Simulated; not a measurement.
Reactions of C2H9PSi, SMILES `CC[SiH2]P`.

Isolated molecules relaxed with PBE0-D4/def2-TZVP; ΔE leaves out vibrations. CBS: MP2 limit from def2 TZ/QZ plus the TZ coupled-cluster correction, frozen cores. This one scheme is used for every species. DFT in def2-TZVPP. For Br, Ge outer-core shells are correlated without core-valence functions, which leaves a few kJ/mol of doubt a bond. Scalar relativity is left out up to krypton. Each species was taken in one conformer, which may not be the lowest.

```csv
reaction,CCSD/CBS(def2) (kcal/mol),PBE0-D4 (kcal/mol),CCSD(T)/CBS(def2) (kcal/mol)
`CC[SiH2]P` + `C#C[SiH2]O` → `CC[SiH2]O` + `C#C[SiH2]P`,0.7,0.6,0.7
`CC[SiH2]P` + `[SiH3][GeH2][Cl]` → `C[CH2][GeH]([SiH3])[Cl]` + `[SiH3]P`,-0.4,0.4,-0.6
`CC[SiH2]P` + `OB(F)F` → `FB(F)OP` + `CC[SiH3]`,11.7,14.8,12.6
`CC[SiH2]P` + `C#C[SiH2][AlH][Cl]` → `P[SiH2][AlH][Cl]` + `C#C[SiH2]CC`,-2.1,-2.2,-2.2
`CC[SiH2]P` → PH₃ + `CC[SiH]`,60.4,64.9,61.5
`CC[SiH2]P` + `CCO` → `CCO[SiH2]P` + `CC`,-24.0,-21.7,-23.5
`CC[SiH2]P` + HBr → `CC[SiH2]Br` + PH₃,-19.7,-17.3,-19.0
`CC[SiH2]P` + H–F → `CC[SiH2]F` + PH₃,-28.1,-24.2,-26.9
`CC[SiH2]P` + `O[SiH3]` → `CC[SiH2]O[SiH3]` + PH₃,-22.6,-18.5,-21.6
`CC[SiH2]P` + CH₃OH → `CO[SiH2]P` + `CC`,-23.7,-21.6,-23.2
```

Largest T1 diagnostic: 0.014, for `C#C[SiH2]P`.

Wall-clock times of runs on species here: PBE0-D4/def2-TZVP vibrational analysis (21 runs), 1.2 s to 3.4 min each. They ran on 2 to 4 threads of various AMD EPYC, Arm Neoverse and Intel Xeon processors (where recorded), plus one NVIDIA H100 GPU for one of the runs. Some shared hosts and GPUs; development build.
